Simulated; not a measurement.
Molecule: methylhydroxycarbene, C2H4O, net charge 0, singlet state. SMILES: [C](C)O

The structure is the cis conformer (C1-C2-O3-H7 dihedral near 0°), not the lower-energy trans conformer. H6 is the methyl hydrogen in the C-C-O plane, on the side of the OH group.

Atoms: C1, C2, O3, H4, H5, H6, H7. Bonds: C1-C2, C1-H4, C1-H5, C1-H6, C2-O3, O3-H7.

Optimised bond lengths (Å) and angles (degrees) at several levels: SVWN5/def2-TZVP with the program; r2SCAN/def2-TZVP with the program; B3LYP-D3(BJ)/def2-TZVP with the program; PBE0/def2-TZVP with the program; wB97X-V/def2-TZVP with the program.

| coordinate | SVWN5/def2-TZVP | r2SCAN/def2-TZVP | B3LYP-D3(BJ)/def2-TZVP | PBE0/def2-TZVP | wB97X-V/def2-TZVP |
|---|---|---|---|---|---|
| C1-C2 | 1.460 | 1.484 | … | 1.484 | 1.496 |
| C1-H4 | 1.105 | 1.095 | … | 1.095 | 1.095 |
| C1-H6 | 1.122 | 1.108 | 1.106 | 1.107 | 1.106 |
| C2-O3 | 1.284 | 1.301 | … | 1.295 | 1.304 |
| O3-H7 | 1.019 | 0.995 | … | 0.987 | 0.983 |
| C2-C1-H4 | 108.8 | 108.3 | 108.3 | 108.1 | 107.9 |
| C2-C1-H6 | 113.7 | 115.1 | … | 115.2 | 115.2 |

Some entries are withheld; supply them.


- C1-C2, B3LYP-D3(BJ)/def2-TZVP: 1.488
- C1-H4, B3LYP-D3(BJ)/def2-TZVP: 1.094
- C2-O3, B3LYP-D3(BJ)/def2-TZVP: 1.300
- O3-H7, B3LYP-D3(BJ)/def2-TZVP: 0.991
- C2-C1-H6, B3LYP-D3(BJ)/def2-TZVP: 114.9
